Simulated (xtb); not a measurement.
xtb input (GFN1-xTB):

```bash
xtb mol.xyz --gfn 1 --sp --chrg 0 --uhf 0
```
mol.xyz:
```
2

Cu    -0.00000000    -0.00000000    -1.14569503
Cu     0.00000000     0.00000000     1.14569503
```

Output:

```
-----------------------------------------------------------
     |                   =====================                   |
     |                           x T B                           |
     |                   =====================                   |
     |                         S. Grimme                         |
     |          Mulliken Center for Theoretical Chemistry        |
     |                    University of Bonn                     |
      -----------------------------------------------------------

   xtb is free software: you can redistribute it and/or modify it under
   the terms of the GNU Lesser General Public License as published by
   the Free Software Foundation, either version 3 of the License, or
   (at your option) any later version.

   xtb is distributed in the hope that it will be useful,
   but WITHOUT ANY WARRANTY; without even the implied warranty of
   MERCHANTABILITY or FITNESS FOR A PARTICULAR PURPOSE.  See the
   GNU Lesser General Public License for more details.

   Cite this work as:
   * C. Bannwarth, E. Caldeweyher, S. Ehlert, A. Hansen, P. Pracht,
     J. Seibert, S. Spicher, S. Grimme, WIREs Comput. Mol. Sci., 2020, 11,
     e01493. DOI: 10.1002/wcms.1493

   for GFN2-xTB:
   * C. Bannwarth, S. Ehlert and S. Grimme., J. Chem. Theory Comput., 2019,
     15, 1652-1671. DOI: 10.1021/acs.jctc.8b01176
   for GFN1-xTB:
   * S. Grimme, C. Bannwarth, P. Shushkov, J. Chem. Theory Comput., 2017,
     13, 1989-2009. DOI: 10.1021/acs.jctc.7b00118
   for GFN0-xTB:
   * P. Pracht, E. Caldeweyher, S. Ehlert, S. Grimme, ChemRxiv, 2019, preprint.
     DOI: 10.26434/chemrxiv.8326202.v1
   for GFN-FF:
   * S. Spicher and S. Grimme, Angew. Chem. Int. Ed., 2020, 59, 15665-15673.
     DOI: 10.1002/anie.202004239

   for ALPB and GBSA implicit solvation:
   * S. Ehlert, M. Stahn, S. Spicher, S. Grimme, J. Chem. Theory Comput.,
     2021, 17, 4250-4261. DOI: 10.1021/acs.jctc.1c00471

   for ddCOSMO and CPCM-X implicit solvation:
   * M. Stahn, S. Ehlert, S. Grimme, J. Phys. Chem. A,
     2023, XX, XXXX-XXXX. DOI: 10.1021/acs.jpca.3c04382

   for DFT-D4:
   * E. Caldeweyher, C. Bannwarth and S. Grimme, J. Chem. Phys., 2017,
     147, 034112. DOI: 10.1063/1.4993215
   * E. Caldeweyher, S. Ehlert, A. Hansen, H. Neugebauer, S. Spicher,
     C. Bannwarth and S. Grimme, J. Chem. Phys., 2019, 150, 154122.
     DOI: 10.1063/1.5090222
   * E. Caldeweyher, J.-M. Mewes, S. Ehlert and S. Grimme, Phys. Chem. Chem. Phys.
     2020, 22, 8499-8512. DOI: 10.1039/D0CP00502A

   for sTDA-xTB:
   * S. Grimme and C. Bannwarth, J. Chem. Phys., 2016, 145, 054103.
     DOI: 10.1063/1.4959605

   in the mass-spec context:
   * V. Asgeirsson, C. Bauer and S. Grimme, Chem. Sci., 2017, 8, 4879.
     DOI: 10.1039/c7sc00601b
   * J. Koopman and S. Grimme, ACS Omega 2019, 4, 12, 15120-15133.
     DOI: 10.1021/acsomega.9b02011

   for metadynamics refer to:
   * S. Grimme, J. Chem. Theory Comput., 2019, 155, 2847-2862
     DOI: 10.1021/acs.jctc.9b00143

   for SPH calculations refer to:
   * S. Spicher and S. Grimme, J. Chem. Theory Comput., 2021, 17, 1701-1714
     DOI: 10.1021/acs.jctc.0c01306

   for ONIOM refer to:
   * C. Plett, A. Katbashev, S. Ehlert, S. Grimme, M. Bursch,
     Phys. Chem. Chem. Phys., 2023, 25, 17860-17868. DOI: 10.1039/D3CP02178E

   for DIPRO refer to:
   * J. Kohn, N. Gildemeister, S. Grimme, D. Fazzi, A. Hansen,
     J. Chem. Phys., 2023, just accepted.

   for PTB refer to:
   * S. Grimme, M. Mueller, A. Hansen, J. Chem. Phys., 2023, 158, 124111.
     DOI: 10.1063/5.0137838

   with help from (in alphabetical order)
   P. Atkinson, C. Bannwarth, F. Bohle, G. Brandenburg, E. Caldeweyher
   M. Checinski, S. Dohm, S. Ehlert, S. Ehrlich, I. Gerasimov, C. Hölzer
   A. Katbashev, J. Kohn, J. Koopman, C. Lavigne, S. Lehtola, F. März, M. Müller,
   F. Musil, H. Neugebauer, J. Pisarek, C. Plett, P. Pracht, F. Pultar,
   J. Seibert, P. Shushkov, S. Spicher, M. Stahn, M. Steiner, T. Strunk,
   J. Stückrath, T. Rose, and J. Unsleber

   ID    Z sym.   atoms
    1   29 Cu     1, 2

           -------------------------------------------------
          |                Calculation Setup                |
           -------------------------------------------------

           -------------------------------------------------
          |                 G F N 1 - x T B                 |
           -------------------------------------------------

        Reference                      10.1021/acs.jctc.7b00118
      * Hamiltonian:
        H0-scaling (s, p, d)           1.850000    2.250000    2.000000
        zeta-weighting                 0.000000
      * Dispersion:
        s8                             2.400000
        a1                             0.630000
        a2                             5.000000
        s9                             0.000000
      * Repulsion:
        kExp                           1.500000
        rExp                           1.000000
      * Coulomb:
        alpha                          2.000000
        third order                    atomic
        anisotropic                    false
      * Halogen bond correction:
        rad-scale                      1.300000
        damping                        0.440000

          ...................................................
          :                      SETUP                      :
          :.................................................:
          :  # basis functions                  20          :
          :  # atomic orbitals                  18          :
          :  # shells                            6          :
          :  # electrons                        22          :
          :  # halogen bonds                     0          :
          :  max. iterations                   250          :
          :  Hamiltonian                  GFN1-xTB          :
          :  restarted?                      false          :
          :  GBSA solvation                  false          :
          :  PC potential                    false          :
          :  electronic temp.          300.0000000     K    :
          :  accuracy                    1.0000000          :
          :  -> integral cutoff          0.2500000E+02      :
          :  -> integral neglect         0.1000000E-07      :
          :  -> SCF convergence          0.1000000E-05 Eh   :
          :  -> wf. convergence          0.2000000E-04 e    :
          :  Broyden damping             0.4000000          :
          :  net charge                          0          :
          :  unpaired electrons                  0          :
          ...................................................

 iter      E             dE          RMSdq      gap      omega  full diag
   1     -8.9849371 -0.898494E+01  0.153E+01    2.94       0.0  T
   2     -8.9849380 -0.964383E-06  0.918E+00    2.91       1.0  T
   3     -8.9849386 -0.549793E-06  0.445E-03    2.87      15.9  T
   4     -8.9849386 -0.319744E-13  0.265E-03    2.87      26.7  T
   5     -8.9849386 -0.319744E-13  0.412E-09    2.87  100000.0  T
   6     -8.9849386  0.355271E-14  0.234E-14    2.87  100000.0  T

   *** convergence criteria satisfied after 6 iterations ***

         #    Occupation            Energy/Eh            Energy/eV
      -------------------------------------------------------------
         1        2.0000           -0.4445110             -12.0958
       ...           ...                  ...                  ...
         5        2.0000           -0.4295938             -11.6898
         6        2.0000           -0.4281774             -11.6513
         7        2.0000           -0.4281774             -11.6513
         8        2.0000           -0.4253045             -11.5731
         9        2.0000           -0.4240403             -11.5387
        10        2.0000           -0.4240403             -11.5387
        11        2.0000           -0.4187660             -11.3952 (HOMO)
        12                         -0.3132879              -8.5250 (LUMO)
        13                         -0.2673696              -7.2755
        14                         -0.2673696              -7.2755
        15                         -0.1540480              -4.1919
        16                          0.0148708               0.4047
       ...                                ...                  ...
        18                          3.2838197              89.3573
      -------------------------------------------------------------
                  HL-Gap            0.1054781 Eh            2.8702 eV
             Fermi-level           -0.3660270 Eh           -9.9601 eV

 SCC (total)                   0 d,  0 h,  0 min,  0.003 sec
 SCC setup                      ...        0 min,  0.000 sec (  4.031%)
 Dispersion                     ...        0 min,  0.000 sec (  1.129%)
 classical contributions        ...        0 min,  0.000 sec (  1.320%)
 integral evaluation            ...        0 min,  0.001 sec ( 26.878%)
 iterations                     ...        0 min,  0.001 sec ( 37.419%)
 molecular gradient             ...        0 min,  0.001 sec ( 23.305%)
 printout                       ...        0 min,  0.000 sec (  5.323%)

         :::::::::::::::::::::::::::::::::::::::::::::::::::::
         ::                     SUMMARY                     ::
         :::::::::::::::::::::::::::::::::::::::::::::::::::::
         :: total energy              -8.981320786371 Eh    ::
         :: gradient norm              0.023695096000 Eh/a0 ::
         :: HOMO-LUMO gap              2.870204482839 eV    ::
         ::.................................................::
         :: SCC energy                -8.984938585765 Eh    ::
         :: -> electrostatic           0.002342558878 Eh    ::
         :: repulsion energy           0.003939861432 Eh    ::
         :: dispersion energy         -0.000322062037 Eh    ::
         :: halogen bond corr.         0.000000000000 Eh    ::
         :: add. restraining           0.000000000000 Eh    ::
         :: total charge               0.000000000000 e     ::
         :::::::::::::::::::::::::::::::::::::::::::::::::::::

           -------------------------------------------------
          |                Property Printout                |
           -------------------------------------------------

    * Orbital Energies and Occupations

         #    Occupation            Energy/Eh            Energy/eV
      -------------------------------------------------------------
         1        2.0000           -0.4445110             -12.0958
         2        2.0000           -0.4344576             -11.8222
         3        2.0000           -0.4344576             -11.8222
         4        2.0000           -0.4295938             -11.6898
         5        2.0000           -0.4295938             -11.6898
         6        2.0000           -0.4281774             -11.6513
         7        2.0000           -0.4281774             -11.6513
         8        2.0000           -0.4253045             -11.5731
         9        2.0000           -0.4240403             -11.5387
        10        2.0000           -0.4240403             -11.5387
        11        2.0000           -0.4187660             -11.3952 (HOMO)
        12                         -0.3132879              -8.5250 (LUMO)
        13                         -0.2673696              -7.2755
        14                         -0.2673696              -7.2755
        15                         -0.1540480              -4.1919
        16                          0.0148708               0.4047
        17                          0.0148708               0.4047
        18                          3.2838197              89.3573
      -------------------------------------------------------------
                  HL-Gap            0.1054781 Eh            2.8702 eV
             Fermi-level           -0.3660270 Eh           -9.9601 eV
Note: The following floating-point exceptions are signalling: IEEE_DENORMAL
normal termination of xtb

  Mulliken/CM5 charges         n(s)   n(p)   n(d)
     1Cu    0.00000  0.00000   0.834  0.194  9.972
     2Cu    0.00000  0.00000   0.834  0.194  9.972

Wiberg/Mayer (AO) data.
largest (>0.10) Wiberg bond orders for each atom

 ---------------------------------------------------------------------------
     #   Z sym  total        # sym  WBO       # sym  WBO       # sym  WBO
 ---------------------------------------------------------------------------
     1  29 Cu   1.087 --     2 Cu   1.087
     2  29 Cu   1.087 --     1 Cu   1.087
 ---------------------------------------------------------------------------

Topologies differ in total number of bonds
Writing topology from bond orders to xtbtopo.mol

 dipole moment from electron density (au)
     X       Y       Z
  -0.0000  -0.0000   0.0000  total (Debye):    0.000

           -------------------------------------------------
          | TOTAL ENERGY               -8.981320786371 Eh   |
          | GRADIENT NORM               0.023695096000 Eh/α |
          | HOMO-LUMO GAP               2.870204482839 eV   |
           -------------------------------------------------

------------------------------------------------------------------------
------------------------------------------------------------------------
 total:
 SCF:
```
